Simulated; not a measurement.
Singlet and triplet states: X–O+ and X–S+. All species are isolated molecules in the gas phase. Strings in code marks are SMILES.

Quantity: adiabatic spin-state energy, in eV. Coupled cluster starts from unrestricted HF for open shells and from restricted HF for singlets.

Level 1: frozen-core CCSD(T)/cc-pVQZ // B3LYP-D3(BJ)/def2-TZVP
Level 2: all-electron SC-NEVPT2@CASSCF(2e,2o)/cc-pVTZ // B3LYP-D3(BJ)/def2-TZVP
Level 3: PBE0/cc-pVTZ // B3LYP-D3(BJ)/def2-TZVP
Level 4: r2SCAN0/cc-pVTZ // B3LYP-D3(BJ)/def2-TZVP

| species | level 1 | level 2 | level 3 | level 4 |
|---|---|---|---|---|
| `[S+]S`: multiplicity 3 minus multiplicity 1 | 0.331 | 0.287 | 0.025 | -0.136 |
| `N[S+]`: multiplicity 3 minus multiplicity 1 | 0.61 | 0.430 | 0.281 | 0.075 |
| `O[S+]`: multiplicity 3 minus multiplicity 1 | -0.58 | -0.79 | -0.92 | -1.14 |
| `[O+]S`: multiplicity 3 minus multiplicity 1 | 1.16 | 1.39 | 0.72 | 0.51 |
